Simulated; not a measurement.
Values are calculated unless marked as measured or tabulated.
Species: Rf VII. Configuration: [Rn] 5f11 6d1 (not the ground configuration).

Code: a radial shooting solver on a logarithmic mesh with Libxc functionals. Model: scalar-relativistic Kohn-Sham, BLYP, spin-polarised, spherical densities, finite nucleus; open shells are filled with parallel spins first (spin-orbit coupling, left out, can overturn this in heavy ions); Fermi nuclear charge, rms radius 5.95 fm (estimated from 0.836 A^(1/3) + 0.57 fm).

Energy parts (Ry):
total: -76905.7382
kinetic: 96195.0984
electron-nucleus: -199330.4103
Hartree: 27410.6901
exchange-correlation: -1181.1163

Orbitals (lengths in bohr, moments of r in powers of bohr; <r^-3> diverges for s and p1/2):
orbital  occ.  eigenvalue (Ry)      <r>  <r^-3>      <r^2>
1s up       1        -11594.13  0.01124       -  0.0001811
1s down     1        -11594.13  0.01124       -  0.0001811
2s up       1        -2283.748  0.04712       -   0.002660
2s down     1        -2283.743  0.04712       -   0.002660
2p up       3        -1801.079  0.04576   81670   0.002577
2p down     3        -1801.075  0.04576   81680   0.002577
3s up       1        -603.4382   0.1222       -    0.01713
3s down     1        -603.3932   0.1222       -    0.01713
3p up       3        -473.0032   0.1295   20820    0.01949
3p down     3        -472.9543   0.1295   20820    0.01949
3d up       5        -380.8286   0.1187    2028    0.01645
3d down     5        -380.7883   0.1187    2028    0.01645
4s up       1        -169.2697   0.2615       -    0.07715
4s down     1        -169.2393   0.2615       -    0.07716
4p up       3        -126.8914   0.2875    5834    0.09384
4p down     3        -126.8663   0.2875    5833    0.09383
4d up       5        -91.76486   0.2969   530.1     0.1012
4d down     5        -91.73622   0.2968   530.0     0.1012
4f up       7        -57.19224   0.2849   123.4    0.09398
4f down     7        -57.14791   0.2849   123.4    0.09394
5s up       1        -45.14964   0.5245       -     0.3075
5s down     1        -45.01883   0.5241       -     0.3070
5p up       3        -31.34214   0.5977    1570     0.4007
5p down     3        -31.18219   0.5972    1575     0.4001
5d up       5        -18.98613   0.6815   122.9     0.5261
5d down     5        -18.81190   0.6811   123.2     0.5257
5f up       7         -7.54185   0.8683   18.56     0.8818
5f down     4         -7.36893   0.8703   18.53     0.8869
6s up       1        -11.61685    1.097       -      1.339
6s down     1        -11.46818    1.099       -      1.343
6p up       3         -8.00243    1.333   303.0      1.979
6p down     3         -7.87357    1.337   300.2      1.991
6d up       1         -4.88311    1.741   17.07      3.390
6d down     0         -4.78266    1.756   16.68      3.456

The highest occupied level is 6d up at -66.438 eV. Spin moment in Bohr magnetons: 4. The density falls to 0.001 e/bohr^3 at r = 3.01 bohr.

Cost: the run behind this needed 0.46 s of wall time on one thread (processor not recorded).
